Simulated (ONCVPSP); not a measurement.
## How hard is this berkelium (Bk) ONCV potential?

```
Element                 : berkelium (Bk)
Generator               : ONCVPSP 4.0.1
Type                    : optimised norm-conserving Vanderbilt (ONCV)
Functional              : PBEsol
Relativity              : scalar-relativistic
Frozen core             : [Xe] 4f14
Valence charge          : 29
Reference configuration : 5d10 5f8 6s2 6p6 6d1 7s2
Partial waves           : 6s+7s: rc 2.15 bohr, ncon 3, nbas 7, qcut 6.2 1/bohr, 2 projectors; 6p: rc 2.05 bohr, ncon 4, nbas 7, qcut 7.5 1/bohr, 2 projectors, debl 2.6 Ha; 5d+6d: rc 1.10 bohr, ncon 4, nbas 8, qcut 15.9 1/bohr, 2 projectors; 5f: rc 1.65 bohr, ncon 5, nbas 9, qcut 9.9 1/bohr, 2 projectors, debl 3.9 Ha
Local potential         : polynomial inside 0.85 bohr (lpopt 4, dvloc0 2 Ha)
Core correction         : polynomial model core, fcfact 0.15
```

Question: For each optimised wave give the share of its norm inside rc, the residual kinetic energy above qcut (Ha) and the cutoffs (Ha) for errors of 10, 1, 0.1 and 0.01 mHa per electron.

Answer:

```
         wave  norm inside rc  residual KE  10 mHa  1 mHa  0.1 mHa  0.01 mHa
           6s           0.962      5.8e-07     9.5   12.6     15.1      16.8
           7s           0.074      3.3e-07     7.5   11.5     14.4      16.5
           6p           0.790      1.3e-07    12.5   16.9     20.4      23.1
p projector 2           0.103      4.3e-07    13.1   18.1     21.8      24.7
           5d           0.879      7.2e-08    44.2   52.3     78.0      95.2
           6d           0.024      7.7e-09    34.1   44.4     53.6      88.3
           5f           0.837      1.2e-04    38.2   43.9     49.9     116.1
f projector 2           0.167      6.6e-04    40.6   47.8     97.7     148.9
```

The occupied waves need 52 Ha and 78 Ha for 1 and 0.1 mHa. Note: ghosts flagged at negative energy: s at -276.6 eV, p at -92.4 eV, f at -162.2 eV; no localised positive-energy state flagged. A true bound ghost makes a file unfit for plane-wave use.

Run time: the ONCVPSP run behind this needed 9.3 s of wall time on one thread (processor not recorded).
